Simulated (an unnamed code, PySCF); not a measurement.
Pulling on the Si1–H2 bond in H3NSi (SMILES N[SiH]) (multiplicity 1 held, fragments rigid). Energies count from the point at 1.530 Å.
Geometry at that point (charge 0, multiplicity 1):
```xyz
5

Si    -0.245     0.391     0.510
H     -0.586     1.474    -0.515
N      0.398    -0.690    -0.654
H      0.463    -0.528    -1.648
H      0.765    -1.593    -0.395
```

```json
[
 {"level": "R-HF/3-21G", "energy at R = 4.895 Å (kJ/mol)": "623.8", "cost": "-"},
 {"level": "R-HF/6-31G*", "energy at R = 4.895 Å (kJ/mol)": "624.2", "cost": "-"},
 {"level": "U-PBE/cc-pV(T+d)Z", "energy at R = 4.895 Å (kJ/mol)": "316.1", "cost": "-"},
 {"level": "R-B3LYP/6-31G*", "energy at R = 4.895 Å (kJ/mol)": "453.8", "cost": "-"},
 {"level": "U-B3LYP/6-31G*", "energy at R = 4.895 Å (kJ/mol)": "324.9", "cost": "-"},
 {"level": "R-B3LYP/cc-pV(T+d)Z", "energy at R = 4.895 Å (kJ/mol)": "438.4", "cost": "×0.6"},
 {"level": "U-B3LYP/cc-pV(T+d)Z", "energy at R = 4.895 Å (kJ/mol)": "327.9", "cost": "-"},
 {"level": "R-wB97X-V/cc-pV(T+d)Z", "energy at R = 4.895 Å (kJ/mol)": "551.9", "cost": "×2"},
 {"level": "R-CCSD/cc-pV(T+d)Z", "energy at R = 4.895 Å (kJ/mol)": "371.8", "cost": "-"},
 {"level": "R-CCSD(T)/cc-pV(T+d)Z", "energy at R = 4.895 Å (kJ/mol)": "213.2", "cost": "×4"},
 {"level": "U-CCSD(T)/cc-pV(T+d)Z", "energy at R = 4.895 Å (kJ/mol)": "328.9", "cost": "-"},
 {"level": "SC-NEVPT2 on CASSCF(2,2)/cc-pV(T+d)Z", "energy at R = 4.895 Å (kJ/mol)": "307.6", "cost": "-"},
 {"level": "FIC-MRCISD on CASSCF(2,2)/cc-pV(T+d)Z", "energy at R = 4.895 Å (kJ/mol)": "324.4", "cost": "-"},
 {"level": "FIC-MRCISD+Q on CASSCF(2,2)/cc-pV(T+d)Z", "energy at R = 4.895 Å (kJ/mol)": "328.1", "cost": "-"}
]
```

The rows run from 213.2 (R-CCSD(T)/cc-pV(T+d)Z) to 624.2 kJ/mol (R-HF/6-31G*). At this length restricted coupled cluster fails: R-CCSD ends too high (371.8) and R-CCSD(T) falls far too low (213.2), against 328.1 from FIC-MRCISD+Q and 328.9 from U-CCSD(T), so neither restricted value is the bond's true energy.

Restricted levels (R-, RO-) in cc, def2 and unpolarised 6-31G sets keep to the state of the molecule at rest. U- levels take the lowest unrestricted solution at each point, which mixes spins at long bonds. Active spaces are followed from a long bond inwards. Levels need not reach the same state.

Frozen-core correlation. Rows in 3-21G, 6-31G* carry no dispersion term and start afresh at each structure (6-31G* with six Cartesian d functions).

Doubts at one or more of the structures used: a restricted determinant that unrestricted orbitals would lower (R-HF/3-21G, R-HF/6-31G*, R-B3LYP/6-31G*, R-B3LYP/cc-pV(T+d)Z, R-wB97X-V/cc-pV(T+d)Z, R-CCSD/cc-pV(T+d)Z, R-CCSD(T)/cc-pV(T+d)Z); a spin-contaminated determinant (U-PBE/cc-pV(T+d)Z, U-B3LYP/6-31G*, U-B3LYP/cc-pV(T+d)Z, U-CCSD(T)/cc-pV(T+d)Z); other coupled-cluster roots lie near (R-CCSD/cc-pV(T+d)Z, R-CCSD(T)/cc-pV(T+d)Z); T1 above 0.05 (R-CCSD/cc-pV(T+d)Z, R-CCSD(T)/cc-pV(T+d)Z).

Programs: the unnamed code with Gaussian orbitals; PySCF for 3-21G rows, 6-31G* rows.

Costs are rough ratios of core time to R-PBE/cc-pV(T+d)Z (about 4 s over the structures, on one shared machine); a dash marks a level with no comparable run of its own.
